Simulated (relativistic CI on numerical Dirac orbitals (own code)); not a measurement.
Line list: Electric-dipole lines, Bh LI

Calculated at this level of theory: Dirac-Coulomb-Breit CI, orbitals from a KLI potential per configuration, a model potential for QED, unscaled Slater integrals (own radial code, finite nucleus).

CI space (outside the closed core [Ar] 3d10): 4s²4p⁶4d¹⁰4f¹¹, 4s²4p⁶4d⁹4f¹², 4s²4p⁶4d¹⁰4f¹⁰5s, 4s²4p⁶4d⁸4f¹³, 4s²4p⁶4d¹⁰4f⁹5s², 4s²4p⁵4d¹⁰4f¹², 4s²4p⁶4d¹⁰4f¹⁰5p, 4s²4p⁶4d¹⁰4f¹⁰5d, 4s²4p⁴4d¹⁰4f¹³, 4s4p⁶4d¹⁰4f¹², 4s²4p⁵4d⁹4f¹³, 4p⁶4d¹⁰4f¹³, 4s4p⁶4d⁹4f¹³, 4s4p⁵4d¹⁰4f¹³, 4s4p⁶4d¹⁰4f¹¹5s, 4p⁶4d¹⁰4f¹²5s. Levels of other configurations are missing.

| λ vac (nm) | Lower | Upper | A (s⁻¹) | log gf | S velocity/length |
| --- | --- | --- | --- | --- | --- |
| 2.5074 | 4s²4p⁶4d¹⁰4f¹¹ ⁴I°15/2 [1] | 4s²4p⁶4d⁹4f¹² ²I13/2 [177] | 1.87e+11 | -0.61 | 0.84 |
| 2.5136 | 4s²4p⁶4d¹⁰4f¹¹ ⁴I°15/2 [1] | 4s²4p⁶4d⁹4f¹² ⁴H13/2 [174] | 6.87e+12 | 0.96 | 0.87 |
| 2.5204 | 4s²4p⁶4d¹⁰4f¹¹ ²H°11/2 [3] | 4s²4p⁶4d⁹4f¹² ²G9/2 [199] | 4.87e+12 | 0.67 | 0.90 |
| 2.5268 | 4s²4p⁶4d¹⁰4f¹¹ ²P°3/2 [4] | 4s²4p⁶4d⁹4f¹² ²P3/2 [198] | 1.22e+12 | -0.33 | 1.04 |
| 2.5316 | 4s²4p⁶4d¹⁰4f¹¹ ²H°11/2 [3] | 4s²4p⁶4d⁹4f¹² ⁴G9/2 [190] | 6.38e+11 | -0.21 | 0.92 |
| 2.5520 | 4s²4p⁶4d¹⁰4f¹¹ ²G°9/2 [2] | 4s²4p⁶4d⁹4f¹² ²F7/2 [169] | 4.85e+12 | 0.58 | 0.90 |
| 2.5545 | 4s²4p⁶4d¹⁰4f¹¹ ²H°11/2 [3] | 4s²4p⁶4d⁹4f¹² ⁴H13/2 [174] | 2.57e+11 | -0.45 | 1.25 |
| 2.5641 | 4s²4p⁶4d¹⁰4f¹¹ ²D°5/2 [5] | 4s²4p⁶4d⁹4f¹² ²P3/2 [198] | 3.78e+12 | 0.17 | 0.97 |
| 2.5767 | 4s²4p⁶4d¹⁰4f¹¹ ²D°5/2 [5] | 4s²4p⁶4d⁹4f¹² ²F7/2 [187] | 5.05e+11 | -0.40 | 1.09 |
| 2.5848 | 4s²4p⁶4d¹⁰4f¹¹ ²F°7/2 [6] | 4s²4p⁶4d⁹4f¹² ²G9/2 [199] | 6.44e+11 | -0.19 | 1.20 |
| 2.5890 | 4s²4p⁶4d¹⁰4f¹¹ ²G°9/2 [2] | 4s²4p⁶4d⁹4f¹² ²G9/2 [140] | 3.72e+12 | 0.57 | 1.00 |
| 2.5922 | 4s²4p⁶4d¹⁰4f¹¹ ²D°5/2 [5] | 4s²4p⁶4d⁹4f¹² ²D5/2 [179] | 8.82e+11 | -0.27 | 0.96 |
| 2.5972 | 4s²4p⁶4d¹⁰4f¹¹ ²F°7/2 [6] | 4s²4p⁶4d⁹4f¹² ²F7/2 [188] | 9.15e+11 | -0.13 | 1.01 |
| 2.5979 | 4s²4p⁶4d¹⁰4f¹¹ ²F°7/2 [6] | 4s²4p⁶4d⁹4f¹² ²F7/2 [187] | 1.71e+12 | 0.14 | 1.01 |
| 2.6124 | 4s²4p⁶4d¹⁰4f¹¹ ²P°3/2 [4] | 4s²4p⁶4d⁹4f¹² ²P3/2 [135] | 2.54e+12 | 0.02 | 0.99 |
| 2.6283 | 4s²4p⁶4d¹⁰4f¹¹ ²H°11/2 [3] | 4s²4p⁶4d⁹4f¹² ²H11/2 [120] | 3.03e+12 | 0.58 | 0.99 |
| 2.6312 | 4s²4p⁶4d¹⁰4f¹¹ ²P°3/2 [4] | 4s²4p⁶4d⁹4f¹² ²P1/2 [122] | 2.50e+12 | -0.28 | 0.93 |
| 2.6355 | 4s²4p⁶4d¹⁰4f¹¹ ⁴I°15/2 [1] | 4s²4p⁶4d⁹4f¹² ⁴I15/2 [110] | 2.51e+12 | 0.62 | 0.98 |
| 2.6523 | 4s²4p⁶4d¹⁰4f¹¹ ²D°5/2 [5] | 4s²4p⁶4d⁹4f¹² ²P3/2 [135] | 1.10e+12 | -0.33 | 0.93 |
| 2.6590 | 4s²4p⁶4d¹⁰4f¹¹ ⁴I°13/2 [7] | 4s²4p⁶4d⁹4f¹² ²I13/2 [177] | 7.91e+11 | 0.07 | 0.97 |
| 2.6710 | 4s²4p⁶4d¹⁰4f¹¹ ²H°9/2 [8] | 4s²4p⁶4d⁹4f¹² ⁴G9/2 [190] | 1.01e+12 | 0.03 | 1.01 |
| 2.6823 | 4s²4p⁶4d¹⁰4f¹¹ ⁴F°7/2 [10] | 4s²4p⁶4d⁹4f¹² ⁴G9/2 [190] | 4.35e+11 | -0.33 | 1.08 |
| 2.6834 | 4s²4p⁶4d¹⁰4f¹¹ ⁴G°11/2 [9] | 4s²4p⁶4d⁹4f¹² ⁴H11/2 [186] | 4.87e+11 | -0.20 | 0.98 |
| 2.6865 | 4s²4p⁶4d¹⁰4f¹¹ ⁴I°15/2 [1] | 4s²4p⁶4d⁹4f¹² ⁴K17/2 [85] | 1.33e+11 | -0.59 | 1.18 |
| 2.6941 | 4s²4p⁶4d¹⁰4f¹¹ ²P°3/2 [4] | 4s²4p⁶4d⁹4f¹² ²D5/2 [105] | 1.35e+12 | -0.06 | 1.02 |
| 2.6982 | 4s²4p⁶4d¹⁰4f¹¹ ²K°15/2 [11] | 4s²4p⁶4d⁹4f¹² ⁴K15/2 [183] | 5.45e+11 | -0.02 | 0.98 |
| 2.7040 | 4s²4p⁶4d¹⁰4f¹¹ ²D°5/2 [5] | 4s²4p⁶4d⁹4f¹² ²F7/2 [117] | 1.05e+12 | -0.04 | 1.06 |
| 2.7172 | 4s²4p⁶4d¹⁰4f¹¹ ²G°9/2 [2] | 4s²4p⁶4d⁹4f¹² ⁴G11/2 [88] | 5.52e+11 | -0.13 | 1.10 |
| 2.7181 | 4s²4p⁶4d¹⁰4f¹¹ ²H°11/2 [3] | 4s²4p⁶4d⁹4f¹² ⁴H13/2 [93] | 2.71e+11 | -0.38 | 1.12 |
| 2.7340 | 4s²4p⁶4d¹⁰4f¹¹ ²F°7/2 [6] | 4s²4p⁶4d⁹4f¹² ²G9/2 [116] | 5.09e+11 | -0.24 | 1.09 |

Terms are leading LS components. Brackets give the number of a level in order of energy, since labels repeat. The list gives strong lines, with weight on those to low levels, among the lowest 200 of 2710 levels, so that lines to higher ones, which can be the strongest, are missing. Levels whose partners in the same complex of configurations lie outside the list can be far off, and so can their lines. Rates are taken at the computed energies, electric ones in the length gauge. A velocity-to-length ratio far from 1 marks an uncertain rate.

At this charge energies of transitions that change n are usually good to better than 1 %, and those within a shell (Δn = 0) to a few per cent.

LS names give the leading component of a level, which can be under half, so a name can repeat, a term be missing and a line seem to break the LS rules.

The run behind this took 3.3 s on one thread (processor not recorded).
